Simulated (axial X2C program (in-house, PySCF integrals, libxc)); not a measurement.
# Worked dissociation energy of NhO: HF, spin-free

All values were computed with an in-house relativistic program for diatomic molecules. Spin-free means the one-electron spin-free X2C Hamiltonian. Basis: Nh dyall-cv3z [14s16p11d8f1g], O dyall-av3z [7s6p3d2f] (cores contracted in-house); Gaussian nuclei, density fitting, unrestricted open shells. Masses: Nh 286 u (mass number), O 15.995 u.

Molecular state: M_S = 1/2, Λ = 1 (beyond evenly filled blocks: π+α, π+β, π-α).

```
E(Nh) (2M_S = 1, M_L = 0) : -48169.136044 hartree
E(O) (2M_S = 2, M_L = 0)  : -74.871065 hartree
E(NhO) at Re              : -48244.041875 hartree
ωe                        : 399.5 cm⁻¹
ωexe                      : 1.97 cm⁻¹
```

Question: Work out De and D0.

Answer: De = -48169.136044 + (-74.871065) − (-48244.041875) = 0.03477 hartree = 0.946 eV. The zero-point energy is ωe/2 − ωexe/4 = 199 cm⁻¹ = 0.025 eV, so D0 = 0.921 eV.

The state is a single determinant with fixed occupations, the lowest that a limited PBE0 search found. De is counted from the lowest determinant-based energies of the atoms at the same level, without counterpoise correction. Other states lie close and PBE0, whose exact exchange favours high spin, may order them wrongly; the determinant shown need not be the ground state. The nearest other spin-free determinant of the search, M_S = 1/2, Λ = 0, lies 0.08 eV up at the distance of the search. Spin-free De lacks the spin–orbit lowering of the heavy p-block atom, a tenth of an eV or more for 4p and 5p, up to an eV for 6p and one to two eV for 7p atoms, less what an open-shell molecule gains itself.

Hartree–Fock lacks correlation and underbinds, often by eV.

Each atomic determinant is the lowest at this level and need not be a pure term. Totals compare only within one Hamiltonian and basis.

Time and hardware: the run behind this (2 atoms in its input) took 8 s on one thread of Intel Xeon at 2.3 GHz. The host was shared with other jobs.
